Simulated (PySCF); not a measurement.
**Vertical ionisation energy: calculation against experiment**

Level of theory: ωB97X-D3(BJ)/ma-def2-TZVP single points in PySCF, grid level 2; every species was optimised with PBE0-D3(BJ)/def2-SVP. The prefix ma- adds one diffuse s and one diffuse p function on all atoms but H. ωB97X-D3(BJ) is ωB97X-V with D3(BJ) in place of VV10.

```csv
molecule,computed / eV,measured / eV,difference
"tert-butyl radical, C[C](C)C (C4H9•, doublet)",7.12,6.95,0.17
CP(C)C(F)(F)F (C3H6F3P),9.63,9.70,-0.07
[CH3][Al]([CH3])[CH3] (C3H9Al),9.89,9.76,0.13
[SiH3]C#C[SiH3] (C2H6Si2),10.39,10.46,-0.07
"trimethyl phosphate, COP(=O)(OC)OC (C3H9O4P)",10.91,10.82,0.09
"fluorogermane, [F][GeH3] (FGeH3)",12.61,12.30,0.31
```

Measured values: NIST Chemistry WebBook, evaluated or the median of agreeing entries (photoelectron band maxima). Mean signed difference 0.09 eV, mean absolute 0.14 eV, over these rows.

What do calculation and experiment give for ethenethione, `C=C=S` (C2H2S)?

Computed 8.97 eV, measured 8.89 eV.

Timing: 7 timed runs behind this (inputs of 5 to 17 atoms) needed 52 s to 66 min of wall time each (median 10 min), on one thread of various Arm Neoverse and Intel Xeon processors. The hosts were shared with other jobs, which can slow a run.
